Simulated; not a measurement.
All-electron atom: Cm1.5+ in [Rn] 5f7.5 7s1 (fractional occupations, a model configuration). All-electron calculation, Dirac Kohn-Sham, PBEsol, spin-unpolarised, spherical densities, point nucleus; open shells are shared between the two j in proportion to 2j + 1. Program: a radial shooting solver on a logarithmic mesh with Libxc functionals.

X-ray form factor f0, the Fourier transform of the density (f0(0) = 94.5):

sin(theta)/lambda (1/angstrom),f0 (electrons)
0.05,93.313
0.1,90.175
0.15,85.935
0.2,81.275
0.25,76.597
0.3,72.132
0.4,64.244
0.5,57.777
0.6,52.411
0.8,43.895
1,37.427
1.25,31.181
1.5,26.178
2,18.993

The run behind this needed 0.18 s (wall time) on one thread (processor not recorded).
